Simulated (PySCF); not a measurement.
C2H5Be (SMILES [Be][CH2]C), doublet, at a GFN2-xTB geometry (such geometries of metal compounds can be far from the true shape) (the spin is typed, not shown lowest).

Input for PySCF:
```python
from pyscf import gto, scf

mol = gto.M(
    atom='''
Be    0.859337    1.272339    0.932752
C     0.560763   -0.250559    0.142332
C    -0.843514   -0.222504   -0.472719
H     0.610207   -1.118816    0.809056
H     1.267254   -0.484044   -0.662149
H    -0.937561    0.579632   -1.204972
H    -1.605618   -0.065777    0.290887
H    -1.075126   -1.161975   -0.981506
''',
    basis='cc-pvdz',
    charge=0,
    spin=1,
    verbose=4,
)

mf = scf.UHF(mol)
mf.kernel()
```

Task: What does this run give for the total energy, dipole moment, <S^2>, Mulliken (on the basis functions themselves) charges in atom order, nuclear repulsion energy?

Result: 
The total energy is -93.233315 Ha and the dipole moment is 0.22 D. The <S^2> is 0.752 and the Mulliken (on the basis functions themselves) charges in atom order is Be1 0.10, C2 -0.16, C3 -0.07, H4 0.02, H5 0.02, H6 0.03, H7 0.03, H8 0.03. The nuclear repulsion energy is 52.5607 Eh.

These values belong to the state on which the SCF converged, which isn't shown to be the lowest.
